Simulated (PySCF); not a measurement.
# Radial density of Ra+ (radium, charge +1)

UHF, [Rn] 6d1, 2D determinant (an excited configuration). Calculation: PySCF 2.14, in ANO-RCC-VTZP (9s8p5d3f2g, 97 functions); the spin-free X2C one-electron Hamiltonian (Gaussian nucleus).

```csv
r (bohr),4πr²ρ (e/bohr),4πr²(ρα − ρβ)
0.0187,109.6,-0.0010
0.0314,146.6,-0.0013
0.0529,163.4,0.0033
0.0889,136.9,0.0066
0.150,148.9,-0.0007
0.252,100.6,0.0079
0.423,80.67,0.0007
0.712,33.72,0.0308
1.20,13.58,-0.0210
2.01,5.547,0.1420
3.39,0.8697,0.2611
5.70,0.1202,0.1170
9.58,0.009520,0.0095
```

Densities and radii are taken from the X2C orbitals without a picture-change correction, which distorts them close to the nucleus.

Spin-orbit coupling, absent here, splits the open shell strongly.

Q: Where is the radial spin density 4πr²(ρα − ρβ) most negative, and why is it negative at all?

A: Around r = 1.20 bohr, down to -0.0210 e/bohr: exchange with the open shell polarises the paired shells in an unrestricted calculation.
